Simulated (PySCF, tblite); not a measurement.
Isomers of [C4H3F3O2P]- (charge -1), one GFN2-xTB conformer each. Single-point energies are computed at PBE0/pcSseg-1 (PySCF, gas phase, no added dispersion term), electronic only.

```csv
SMILES,GFN2-xTB relative energy (kJ/mol)
C#C[P@@](=O)([O-])CC(F)(F)F,34.6
CC#C[P@@](=O)([O-])C(F)(F)F,0.0
```

Conformers: `[CH:1]#[C:2][P@@:3](=[O:4])([O-:5])[CH2:6][C:7]([F:8])([F:9])[F:10]` (charge -1) with C2–P3–C6–C7 77°.

**Question.** What does PBE0/pcSseg-1 give for the same structures?

**Answer.** 
```tsv
SMILES	PBE0/pcSseg-1 E (Eh)	PBE0/pcSseg-1 (kJ/mol)	GFN2-xTB (kJ/mol)	point group
CC#C[P@@](=O)([O-])C(F)(F)F	-944.80706	0.0	0.0	–
C#C[P@@](=O)([O-])CC(F)(F)F	-944.80686	0.5	34.6	C1
```

Both levels put the same isomer lowest. Neighbours under 21 kJ/mol apart (CC#C[P@@](=O)([O-])C(F)(F)F and C#C[P@@](=O)([O-])CC(F)(F)F) can change places with a better method, another conformer or zero-point energy.

**Question.** What happens when harmonic zero-point energies from GFN2-xTB frequencies are added?

**Answer.** 
```tsv
SMILES	ZPE (kJ/mol)	electronic (kJ/mol)	with ZPE (kJ/mol)
CC#C[P@@](=O)([O-])C(F)(F)F	177.8	0.0	1.3
C#C[P@@](=O)([O-])CC(F)(F)F	175.9	0.5	0.0
```

The zero-point energies span 1.9 kJ/mol. C#C[P@@](=O)([O-])CC(F)(F)F becomes the lowest.

**Question.** As an exercise, what shares would exp(−E/RT) give at 298.15 K from these electronic energies alone (no entropy, no degeneracies)?

**Answer.** RT = 2.479 kJ/mol: CC#C[P@@](=O)([O-])C(F)(F)F 55.3 %, C#C[P@@](=O)([O-])CC(F)(F)F 44.7 %.

Of two of the runs behind this (PBE0/pcSseg-1 NMR shielding; inputs of 13 atoms), the shorter took 85 s of wall time and the longer 88 s, on one thread (processor not recorded).
